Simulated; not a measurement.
Question: These are the eigenvalues of the occupied orbitals of an atom or ion with whole-number occupations (eV). All-electron calculation, scalar-relativistic Kohn-Sham, PBEsol, spin-polarised, spherical densities, finite nucleus; Fermi nuclear charge, rms radius of each element as measured or else 0.836 A^(1/3) + 0.57 fm. Program: a radial shooting solver on a logarithmic mesh with Libxc functionals.

| orbital | eigenvalue |
|---|---|
| 1s | -147275.8 |
| 2s | -32212.93 |
| 2p | -26820.60 |
| 3s | -11562.96 |
| 3p | -10070.60 |
| 3d | -8994.742 |
| 4s | -5753.756 |

Which element is it, and in what charge state? The configuration may be excited. Open shells, if any, are filled with parallel spins first.

Answer: Z = 100, fermium, charge +70: Fm70+ in [Ar] 3d10 4s2. The list shows which subshells hold electrons but not how many an open one holds; the 1s level, -5412.3 hartree, gives Z - s = 104.0 by -(Z - s)^2/2, which with screening and relativity narrows Z to a few neighbours, and the depths of the outer levels then fix element, charge and occupations together.

Run time: the calculation behind this took 0.18 s of wall time on one thread (processor not recorded).
